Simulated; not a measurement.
Reactions of `C=C(Cl)[SiH2][SiH3]`.

Isolated molecules relaxed with PBE0-D4/def2-TZVP; ΔE leaves out vibrations. CCSD(T)/CBS adds triple-zeta CCSD(T) − MP2 to the extrapolated MP2 energy (def2 sets, frozen cores). This one scheme is used for every species. Functionals use def2-TZVPP. Elements past krypton have def2 core potentials. For Br, Ge, I, In, Te outer-core shells are correlated without core-valence functions, which leaves a few kJ/mol of doubt a bond. Scalar relativity is left out up to krypton. One conformer a species, not always the lowest. Close contacts that the SMILES don't draw, and that count in the energies: Al···Cl 2.59 Å in `C=C(Cl)[SiH2][AlH2]`.

```tsv
reaction	CCSD(T)/CBS(def2) (eV)
`C=C(Cl)[SiH2][SiH3]` + `[SiH3][SiH2]Br` → `[SiH3][SiH2][SiH2][SiH3]` + `C=C(Cl)Br`	1.51
`C=C(Cl)[SiH2][SiH3]` + `C=CBBr` → `C=CB[SiH2][SiH3]` + `C=C(Cl)Br`	?
`C=C(Cl)[SiH2][SiH3]` + `O[SiH3]` → `C=C(Cl)O[SiH3]` + `[SiH3][SiH3]`	?
`C=C(Cl)[SiH2][SiH3]` + `O=C[SiH2][SiH2][AlH2]` → `O=C[SiH2][SiH2][SiH3]` + `C=C(Cl)[SiH2][AlH2]`	?
`C=C(Cl)[SiH2][SiH3]` + `FC[TeH]` → `FC[SiH2][SiH3]` + `C=C(Cl)[TeH]`	0.25
`C=C(Cl)[SiH2][SiH3]` + `[GeH3][SiH2][GeH2][GeH3]` → `[SiH3][SiH2][GeH2][GeH2][SiH2][GeH3]` + `C=CCl`	-0.33
`C=C(Cl)[SiH2][SiH3]` + `[SH][In]([Cl])[Cl]` → `C=C(Cl)[SiH2]S` + `[SiH3][In]([Cl])[Cl]`	-0.18
`C=C(Cl)[SiH2][SiH3]` + H–F → `F[SiH2][SiH3]` + `C=CCl`	-1.16
`C=C(Cl)[SiH2][SiH3]` + HI → `[SiH3][SiH2]I` + `C=CCl`	-0.89
`C=C(Cl)[SiH2][SiH3]` + `N[SiH2]F` → `F[SiH2]N[SiH2][SiH3]` + `C=CCl`	-0.44
```

(1) Fill in the missing values. (An estimate is asked.)

Largest T1 diagnostic: 0.016, for `O=C[SiH2][SiH2][AlH2]`.

Answers

(1) The program gave: `C=C(Cl)[SiH2][SiH3]` + `C=CBBr` → `C=CB[SiH2][SiH3]` + `C=C(Cl)Br`: +1.80 eV; `C=C(Cl)[SiH2][SiH3]` + `O[SiH3]` → `C=C(Cl)O[SiH3]` + `[SiH3][SiH3]`: +0.68 eV; `C=C(Cl)[SiH2][SiH3]` + `O=C[SiH2][SiH2][AlH2]` → `O=C[SiH2][SiH2][SiH3]` + `C=C(Cl)[SiH2][AlH2]`: -0.11 eV.

Wall-clock times of runs on species here (2 to 20 atoms): PBE0-D4/def2-TZVPP single point (27 runs), 0.15 to 5.5 s each on 2 to 6 threads, plus one NVIDIA H100 GPU for 2 of the runs; PBE0-D4/def2-TZVP vibrational analysis (18 runs), 1.2 s to 5.2 min each on 2 to 4 threads, plus one NVIDIA H100 GPU for one of the runs. They ran on various AMD EPYC, Arm Neoverse and Intel Xeon processors (where recorded). Some hosts and some GPUs were shared with other jobs. The program was a development build.
